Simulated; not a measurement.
Worked example: C2H2FI + C3H7I → C2HFI2 + C3H8

Species: C2H2FI `C=C(F)I`, singlet; C3H7I `CC(C)I`, singlet; C2HFI2 `F/C(I)=C\I`, singlet; C3H8 (propane) `CCC`, singlet. The partners trade H for I; both sit on C, so the bond types are kept.

Shapes, held fixed at every level: PBE0-D4/def2-TZVP. Programs: an electronic-structure code. The zero-point and thermal change to 298 K, harmonic and unscaled (PBE0-D4/def2-TZVP), is +1.0 kJ/mol.

At CCSD(T)/def2-TZVPP; 1 Eh = 2625.50 kJ/mol:

| species | energy (Eh) |
| --- | --- |
| C2H2FI | -474.112677 |
| C3H7I | -415.460775 |
| C2HFI2 | -770.650821 |
| C3H8 | -118.915650 |

Question: Work out ΔH(298 K) of the reaction at this level.

Answer: 
1. Products less reactants: (-770.650821) + (-118.915650) − [(-474.112677) + (-415.460775)] = 0.006981 Eh = +18.3 kJ/mol.
2. With the thermal change: +18.3 + (+1.0) = +19.3 kJ/mol.

Other levels give +15.9 (PBE0-D4/def2-TZVPP) to +18.1 kJ/mol (r2SCAN-D4/def2-TZVPP). No measured value is set beside it here. For atoms past krypton def2 sets carry core potentials with scalar relativity. Outer-core shells of I are correlated in most correlated rows, in sets that cover them unevenly.

Run times: 28 timed runs behind this (inputs of 6 to 11 atoms) took 1 s to 4.4 min of wall time each (median 4.6 s), on 2 to 4 threads of Arm Neoverse V2 (where recorded), plus one NVIDIA H100 GPU for one of the runs. Some hosts and some GPUs were shared, and the program was a development build.
